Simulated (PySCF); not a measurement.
# Polarisability and C₆ of Po²⁺ (polonium, charge +2)

[Xe] 4f14 5d10 6s2 6p2, high-spin 3P determinant. Computed with PySCF 2.14 in aug-cc-pwCVTZ-DK3, with scalar relativity by spin-free X2C-1e. Coupled (time-dependent) response in atomic units; α is the mean over directions.

| method | mean α (bohr³) | α xx, yy, zz | C₆ (like pair) | S(−4) |
| --- | --- | --- | --- | --- |
| UHF | 16.68 | 15.70, 17.17, 17.17 | 133.1 | 56.48 |

S(−4) is the Cauchy moment in α(ω) = α(0) + S(−4) ω² + …

Spin-orbit coupling is absent.

α(iu) at UHF:

```tsv
u (hartree)	α(iu) (bohr³)
0	16.68
0.0500	16.54
0.100	16.14
0.200	14.74
0.300	12.96
0.500	9.616
0.750	6.776
1.00	5.068
1.50	3.261
2.00	2.340
3.00	1.403
5.00	0.6678
```

A single London oscillator, α(iu) = α/(1 + u²/ω²), gives C₆ = (3/4) ω α². Matching the computed C₆ needs ω = 4 × 133.1 / (3 × 16.68²) = 0.638 hartree.

For an ion, C₆ is the dispersion term alone; charge-induced terms of lower order in 1/R come first.

The components differ because the open shell of this determinant is not spherical; for a pure term their mean is the scalar polarisability.

Spin-orbit coupling is strong in this species (close to jj coupling), so the high-spin LS determinant is a model state, not a physical level.
